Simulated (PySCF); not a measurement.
**Computed properties of Ga(Cl)2(OH)(NH3) (Cl2GaH4NO), SMILES N.[Cl][Ga]([OH])[Cl] (of its parts, which are bonded in the computed structure), neutral, multiplicity 1**

Ga(Cl)2(OH)(NH3) (Cl₂GaH₄NO), SMILES N.[OH][Ga]([Cl])[Cl] (of its parts, which are bonded in the computed structure), neutral, multiplicity 1. Geometry optimised at B3LYP-D3(BJ)/def2-SVP. The structure was generated by enumeration; whether it is a known compound was not checked. The values are those of a single conformer. All values are computed for the isolated molecule unless a solvent is named; none is compared with measurement here.

**Structure.** The optimised structure has Cs symmetry. All 21 harmonic modes at B3LYP-D3(BJ)/def2-SVP (PySCF) are real, so it is a minimum.

**Vibrations.** The strongest infrared lines (harmonic, unscaled, degenerate partners summed) lie at 1191 cm⁻¹ (218 km/mol, H 82 %, N 18 %), 689 cm⁻¹ (129 km/mol, O 63 %, Ga 20 %, H 14 %), 216 cm⁻¹ (121 km/mol, O 46 %, H 45 %). The softest mode is at 104 cm⁻¹ and the zero-point energy is 34.2 kcal/mol.

**Electronic structure.** PBE0/def2-TZVP (PySCF) places the frontier levels at -8.30 and -0.53 eV, a gap of 7.77 eV, and gives a dipole moment of 4.92 D and a mean polarisability of 62.6 bohr³. PBE/def2-TZVP (PySCF) at the same geometry gives -6.69 and -1.42 eV, so its gap is 2.50 eV narrower. An orbital gap is neither the optical nor the fundamental gap.

**Excitations.** TDDFT-M06-2X/def2-SVPD (PySCF) has S1 at 6.84 eV (181 nm, f = 0.002, weak); the most intense of the 10 singlets computed lies at 7.29 eV (f = 0.12). T1 (TDA) is at 6.56 eV. TDDFT-PBE/def2-SVPD (PySCF) puts S1 at 5.22 eV. No vertical singlet excitation falls in the visible range (under 3.1 eV).

**NMR.** GIAO shifts at PBE0/pcSseg-1 (PySCF) (non-relativistic, atoms alike by connectivity averaged): ¹H from 1.3 to 2.7 ppm against TMS. Without spin–orbit terms, shifts of atoms bonded to Cl or Br come out too high.
